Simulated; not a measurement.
Results of a calculation; reference values are marked as such.
Species: the caesium ion Cs50+. Configuration: [He] 2s2 2p0.75 3s0.25 (fractional occupations, a model configuration). Code: a radial shooting solver on a logarithmic mesh with Libxc functionals. Model: Dirac Kohn-Sham, PBE, spin-unpolarised, spherical densities, point nucleus; open shells are shared between the two j in proportion to 2j + 1.

Unscreened Slater integrals over Kohn-Sham orbitals (hartree). Large and small components are both included. Empty in this configuration: 3p1/2.

\begin{tabular}{lr}
integral & value \\ \hline
F0(3s1/2,3s1/2) & 3.6370 \\
F0(3s1/2,2p3/2) & 4.7460 \\
G1(3s1/2,2p3/2) & 0.50425 \\
F0(3s1/2,2p1/2) & 4.7950 \\
G1(3s1/2,2p1/2) & 0.51296 \\
F0(3s1/2,2s1/2) & 4.6480 \\
G0(3s1/2,2s1/2) & 0.42844 \\
F0(3s1/2,3p1/2) & 3.7565 \\
G1(3s1/2,3p1/2) & 2.3161 \\
F0(2p3/2,2p3/2) & 9.7158 \\
F2(2p3/2,2p3/2) & 4.6661 \\
F0(2p3/2,2p1/2) & 9.9954 \\
G2(2p3/2,2p1/2) & 4.6045 \\
F0(2p3/2,2s1/2) & 8.9815 \\
G1(2p3/2,2s1/2) & 5.0034 \\
F0(2p3/2,3p1/2) & 5.1054 \\
G2(2p3/2,3p1/2) & 0.58750 \\
F0(2p1/2,2p1/2) & 10.309 \\
F0(2p1/2,2s1/2) & 9.1954 \\
G1(2p1/2,2s1/2) & 4.8991 \\
F0(2p1/2,3p1/2) & 5.1703 \\
G0(2p1/2,3p1/2) & 0.57297 \\
F0(2s1/2,2s1/2) & 8.5237 \\
F0(2s1/2,3p1/2) & 4.9522 \\
G1(2s1/2,3p1/2) & 0.44911 \\
F0(3p1/2,3p1/2) & 3.9092 \\
\end{tabular}

The run behind this took 0.06 s on one thread of Arm Neoverse V2. The host was shared with other jobs, which can slow a run.
